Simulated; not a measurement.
Born–Oppenheimer molecular dynamics of CH4O2Si (8 atoms, charge 0, multiplicity 1). It starts at the highest image of a converged band. Of that band: Neighbouring images differ by up to 1.3 eV, so the band resolves the path poorly. A vibrational analysis at the climbing image gives one clearly imaginary mode, 1493i cm⁻¹: a first-order saddle point.

Computed with RKS PBE0-D4/def2-SVP.

```json
{"ensemble": "NVE (velocity Verlet)", "time step": "0.5 fs", "steps asked": "200", "starting velocities drawn for": "300 K", "seed": "3806"}
```

First frame:

```xyz
8
Properties=species:S:1:pos:R:3
O -1.344 1.169 -0.142
Si 0.352 0.671 0.410
C 0.632 -1.146 0.374
O 0.980 -0.348 -0.789
H -1.516 1.038 -1.091
H -0.389 2.073 0.156
H -0.208 -1.838 0.211
H 1.492 -1.619 0.871
```

(1) How far do the bonds stretch over the last three quarters of this one trajectory? (Pairs bonded in most of those frames.)

Answers

(1) 
```tsv
bond	mean (Å)	spread (Å)	shortest	longest
O1–Si2	1.686	0.074	1.57	1.80
O1–H5	0.969	0.005	0.96	0.98
Si2–C3	1.850	0.044	1.79	1.92
Si2–O4	1.698	0.032	1.63	1.74
Si2–H6	1.622	0.139	1.35	1.87
C3–O4	1.472	0.085	1.28	1.66
C3–H7	1.107	0.034	1.05	1.17
C3–H8	1.104	0.018	1.07	1.14
```

Mean temperature of the second half: 2199 K. The conserved energy stayed within 0.38 meV per atom of its start (net change -0.059 meV per atom), so the integration is sound. The system heated up, since it started high on the potential surface and ran downhill. A run of 0.1 ps of so small a system gives no equilibrium averages. The orbitals stay closed-shell, which can raise the energy where a bond breaks towards radicals; this wasn't checked here.

Run time: 7.2 min on 1 thread of Intel(R) Xeon(R) Platinum 8488C (Sapphire Rapids), on a shared host, peak memory 0.25 GiB.
